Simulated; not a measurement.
Basis sets compared for SiH2Me(NEt2) (C₅H₁₅NSi). Charge 0, multiplicity 1. Geometry PBE-D4/def2-SVP. The program on 4 threads of Intel Xeon 6975P-C on a shared host; times are rough, and most runs start from earlier orbitals.

```xyz
22

C     1.6132   -1.8829   -1.4287
C    -0.7355    1.1573   -0.6286
C    -1.7986    0.3835   -1.4205
C    -0.3599   -0.1887    1.4249
C    -0.3696    0.8471    2.5548
N     0.1641    0.3249    0.1619
Si    1.6916   -0.2500   -0.4731
H     2.2145    0.8259   -1.3921
H     2.6299   -0.4370    0.6943
H     2.6255   -2.1897   -1.7668
H     0.9644   -1.7922   -2.3239
H     1.2061   -2.6957   -0.7925
H    -0.1252    1.7650   -1.3317
H    -1.2393    1.8959    0.0375
H    -1.3281   -0.2968   -2.1597
H    -2.4343   -0.2349   -0.7539
H    -2.4693    1.0759   -1.9704
H    -1.3888   -0.5987    1.2841
H     0.2548   -1.0602    1.7396
H     0.6587    1.2042    2.7652
H    -0.9858    1.7312    2.2919
H    -0.7885    0.4159    3.4876
```

Another isomer (singlet) lies 1.19 eV lower at PBE0-D4/def2-TZVP; other spin states weren't run for this one.

Binding counts from free atoms (C triplet, N quartet, Si triplet, H doublet) in the same basis, without a counterpoise term.

| level | functions | energy (Eh) | HOMO (eV) | LUMO (eV) | binding per atom (eV) | wall time |
| --- | --- | --- | --- | --- | --- | --- |
| PBE-D4/def2-SVP | 177 | -543.0541 | -4.72 | 0.44 | 3.99 | 1.1 s |
| PBE0-D4/def2-SVP | 177 | -543.1340 | -6.05 | 1.30 | 3.95 | 1.6 s |

Task: Estimate the rows for PBE-D4/def2-TZVP (with forces), PBE0-D4/def2-TZVP.

Result: 
```
                         level  functions  energy (Eh)  HOMO (eV)  LUMO (eV)  binding per atom (eV)  wall time
PBE-D4/def2-TZVP (with forces)        313    -543.4350      -4.86       0.01                   3.97      2.6 s
             PBE0-D4/def2-TZVP        313    -543.5063      -6.13       0.83                   3.92        4 s
```
